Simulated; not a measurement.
Reactions of `CO[SiH2]N[SiH2]F`.

Calculated with an electronic-structure code (gas phase, PBE0-D4/def2-TZVP geometries, no zero-point term in ΔE). CCSD(T)/CBS is the MP2 limit (def2-TZVPP, def2-QZVPP) plus CCSD(T) − MP2 in def2-TZVPP, frozen cores. This one scheme is used for every species. Functionals use def2-TZVPP. One conformer a species, not always the lowest.

```
                                                           reaction  ωB97X-V (kcal/mol)  r2SCAN-D4 (kcal/mol)  HF/CBS(def2) (kcal/mol)
               `CO[SiH2]N[SiH2]F` + HCl → `CO[SiH2]N[SiH2]Cl` + H–F                 9.7                   9.6                     13.9
`CO[SiH2]N[SiH2]F` + `S[SiH2]Cl` → `F[SiH2]S[SiH2]Cl` + `CO[SiH2]N`                 1.6                   0.7                      5.1
               `CO[SiH2]N[SiH2]F` + CH₄ → `C[SiH2]N[SiH2]F` + CH₃OH                25.9                  26.3                     29.2
                      `CO[SiH2]N[SiH2]F` → `F[SiH2]N[SiH3]` + `C=O`                51.3                  52.3                     46.7
                        `CO[SiH2]N[SiH2]F` → `N[SiH2]F` + `CO[SiH]`                61.3                  62.6                     59.9
               `CO[SiH2]N[SiH2]F` + HCl → `CO[SiH2]Cl` + `N[SiH2]F`               -10.1                 -10.4                    -10.4
```

Give the CCSD(T)/CBS values in the same order. (Estimate.)

Computed: 8.9, 1.6, 26.0, 51.2, 60.0, -9.3 kcal/mol.

Largest T1 diagnostic: 0.015, for `CO[SiH]`.

Wall times of runs on species here (2 to 14 atoms): PBE0-D4/def2-TZVPP single point (15 runs), 0.15 to 7 s each on 2 to 4 threads, plus one NVIDIA H100 GPU for 2 of the runs; PBE0-D4/def2-TZVP vibrational analysis (10 runs), 1.2 s to 2 min each on 2 threads, plus one NVIDIA H100 GPU for one of the runs. They ran on AMD EPYC 7R13 or Arm Neoverse V1 (where recorded). Some hosts and some GPUs were shared with other jobs. The program was a development build.
